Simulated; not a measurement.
Born–Oppenheimer molecular dynamics of Cl3H3OSi (8 atoms, charge 0, multiplicity 1). It starts at the highest image of a converged band. Of that band: Neighbouring images differ by up to 1.7 eV, so the band resolves the path poorly. A vibrational analysis at the climbing image gives one clearly imaginary mode, 1403i cm⁻¹: a first-order saddle point.

All numbers below come from RKS B3LYP-D4/def2-SVP.

- ensemble: NVE (velocity Verlet)
- time step: 0.5 fs
- steps asked: 200
- starting velocities drawn for: 100 K
- seed: 10047

First frame:

```xyz
8
Properties=species:S:1:pos:R:3
Si 0.131 -0.229 0.001
O 0.042 -0.247 1.823
H -0.690 0.060 2.390
Cl 1.853 0.462 -0.916
Cl -1.064 1.514 -0.085
Cl -1.082 -1.520 -1.084
H 0.978 -1.571 0.595
H 0.564 -1.239 1.575
```

(1) How far do the bonds stretch over the last three quarters of this one trajectory? (Pairs bonded in most of those frames.)

Results:

(1) 
```json
{"bond": "Si1–O2", "mean (Å)": "1.654", "spread (Å)": "0.054", "shortest": "1.57", "longest": "1.75"}
{"bond": "Si1–Cl4", "mean (Å)": "2.080", "spread (Å)": "0.055", "shortest": "1.99", "longest": "2.15"}
{"bond": "Si1–Cl5", "mean (Å)": "2.075", "spread (Å)": "0.055", "shortest": "2.00", "longest": "2.20"}
{"bond": "Si1–Cl6", "mean (Å)": "2.057", "spread (Å)": "0.038", "shortest": "1.99", "longest": "2.12"}
{"bond": "O2–H3", "mean (Å)": "0.974", "spread (Å)": "0.019", "shortest": "0.94", "longest": "1.01"}
{"bond": "H7–H8", "mean (Å)": "0.766", "spread (Å)": "0.036", "shortest": "0.71", "longest": "0.81"}
```

Mean temperature of the second half: 2135 K. The conserved energy stayed within 0.2 meV per atom of its start (net change -0.09 meV per atom), so the integration is sound. The kinetic energy rose, since the run started high on the potential surface and went downhill. It ends in pieces (Cl3HOSi + H2), so much of that is their flight and rotation, not heat. A run of 0.1 ps of so small a system gives no equilibrium averages. The orbitals stay closed-shell, which can raise the energy where a bond breaks towards radicals; this wasn't checked here.

The run took 6.6 min on 2 threads of Arm Neoverse V2, with other jobs on the host, peak memory 0.23 GiB.
